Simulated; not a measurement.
The numbers below are computed, except where a source is named.
Species: Ga3+. Configuration: [Ar] 3d10 (the NIST ground configuration).

Level of theory: scalar-relativistic Kohn-Sham, PBEsol, spin-polarised, spherical densities, point nucleus (a radial shooting solver on a logarithmic mesh with Libxc functionals).

Energy parts (Ry):
| part | energy |
|---|---|
| total | -3880.65979 |
| kinetic | 3946.37391 |
| electron-nucleus | -9286.42145 |
| Hartree | 1605.83984 |
| exchange-correlation | -146.45209 |

Orbitals (lengths in bohr, moments of r in powers of bohr):
| orbital | occ. | eigenvalue (Ry) | <1/r> |
|---|---|---|---|
| 1s | 2 | -753.7453 | 31.28 |
| 2s | 2 | -95.14965 | 6.841 |
| 2p | 6 | -83.17551 | 6.712 |
| 3s | 2 | -13.33202 | 2.182 |
| 3p | 6 | -9.72330 | 2.030 |
| 3d | 10 | -3.85560 | 1.672 |
| 4s | 0 | -2.66816 | 0.6715 |
| 4p | 0 | -1.97812 | 0.5682 |

The highest occupied level is 3d at -52.458 eV. For comparison, the ionisation energy in NIST's Atomic Spectra Database is 63.24 eV (measured). In exact Kohn-Sham theory the highest level is minus the ionisation energy, but local and semilocal functionals leave it too shallow, through self-interaction and a potential that decays too fast; potentials with the right tail come closer.

Run time: the calculation behind this took 0.16 s of wall time on one thread (processor not recorded).
